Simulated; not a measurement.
Consider the formal exchange of groups at a B–C bond: `CBC` + `[CH3][GaH][NH2]` → `C[BH][GaH][CH3]` + CH₃NH₂.

Isolated molecules relaxed with PBE0-D4/def2-TZVP; ΔE leaves out vibrations. CBS: MP2 limit from def2 TZ/QZ plus the TZ coupled-cluster correction, frozen cores. DFT in def2-TZVPP. For Ga outer-core shells are correlated without core-valence functions, which leaves a few kJ/mol of doubt a bond. Scalar relativity is left out up to krypton. Each species was taken in one conformer, which may not be the lowest.

```tsv
level	ΔE (kcal/mol)
PBE-D4	37.1
MP2/def2-QZVPP	42.5
```

(1) What does CCSD(T)/CBS give? (An estimate is asked.)

Largest T1 diagnostic among the species: 0.013.

Answers

(1) The calculation gave: +40.2 kcal/mol. The listed levels differ from it by -3.1, 2.3 kcal/mol.

CCSD(T)/CBS has its own doubt, a few kJ/mol and more with outer-core shells, so smaller differences from it don't rank the levels.

Wall times of runs on species here: PBE0-D4/def2-TZVP vibrational analysis (3 runs), 25 s to 2.1 min each. They ran on 2 threads (processor not recorded). Development build of the program.
